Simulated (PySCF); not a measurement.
PySCF was given this input:
```python
from pyscf import gto, scf, dft

mol = gto.Mole()
mol.atom = '''
    S     0.948766   -0.464055   -0.020366
    S    -0.842986    0.498437    0.018662
    H    -1.692474   -0.550123    0.027260
'''
mol.basis = 'def2-qzvp'
mol.charge = -1
mol.spin = 0
mol.verbose = 5
mol.build()

mf = dft.RKS(mol)
mf.xc = 'm062x'
mf = mf.density_fit(auxbasis='def2-universal-jkfit')
mf.kernel()
```

Estimate the nuclear repulsion energy that PySCF with DF-M062X/def2-QZVP returns for this input.

76.0707 Eh

Give the total energy at the level DF-M062X/def2-QZVP.

-797.0433 Eh

Predict the number of basis functions from DF-M062X/def2-QZVP.

170

Give the Mulliken (on the basis functions themselves) charges in atom order at the level DF-M062X/def2-QZVP.

S1 -0.73, S2 -0.33, H3 0.06

Estimate the HOMO-LUMO gap that DF-M062X/def2-QZVP returns for this input.

6.17 eV. The LUMO of this anion lies above zero (0.203 Eh), so it is unbound: its energy, and with it the gap, depends on the basis and would fall with added diffuse functions.
